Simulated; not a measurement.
`C/N=C\[Se]C` + `COCN` → `CNCOC` + `C/N=C/[SeH]`  (substitution at a C–Se bond)

Isolated molecules relaxed with PBE0-D4/def2-TZVP; ΔE leaves out vibrations. CCSD(T)/CBS is the MP2 limit (def2-TZVPP, def2-QZVPP) plus CCSD(T) − MP2 in def2-TZVPP, frozen cores. This one scheme is used for every species. Double bonds are as drawn, so ΔE can hold a change between cis and trans. DFT in def2-TZVPP. For Se outer-core shells are correlated without core-valence functions, which leaves a few kJ/mol of doubt a bond. Scalar relativity is left out up to krypton. Each species was taken in one conformer, which may not be the lowest.

```tsv
level	ΔE (kJ/mol)
r2SCAN-D4	40.1
PBE	39.2
r2SCAN	40.2
PBE0	35.7
CCSD/def2-TZVPP	33.6
SCS-MP2/def2-QZVPP	39.1
HF/CBS(def2)	22.2
CCSD/CBS(def2)	35.9
```

**Question.** What does CCSD(T)/CBS give? (An estimate is asked.)

**Answer.** The calculation gave: +39.2 kJ/mol. The listed levels differ from it by 0.9, 0.0, 1.0, -3.5, -5.6, -0.1, -17.0, -3.3 kJ/mol.

Largest T1 diagnostic among the species: 0.012.

In def2-TZVPP, CCSD(T) changes the Hartree–Fock value by +14.6 kJ/mol (the triples alone add +3.3 kJ/mol) and MP2 changes it by +20.3 kJ/mol. From PBE to PBE0 (25 % exact exchange), in def2-TZVPP and without D4, ΔE moves by −3.6 kJ/mol.

CCSD(T)/CBS has its own doubt, a few kJ/mol and more with outer-core shells, so smaller differences from it don't rank the levels.

Wall times of runs on species here (9 to 14 atoms): PBE0-D4/def2-TZVPP single point (4 runs), 1.4 to 2.6 s each on 2 to 4 threads; PBE0-D4/def2-TZVP vibrational analysis, 2.6 min on 4 threads. They ran on various AMD EPYC and Arm Neoverse processors. The hosts were shared with other jobs. The program was a development build.
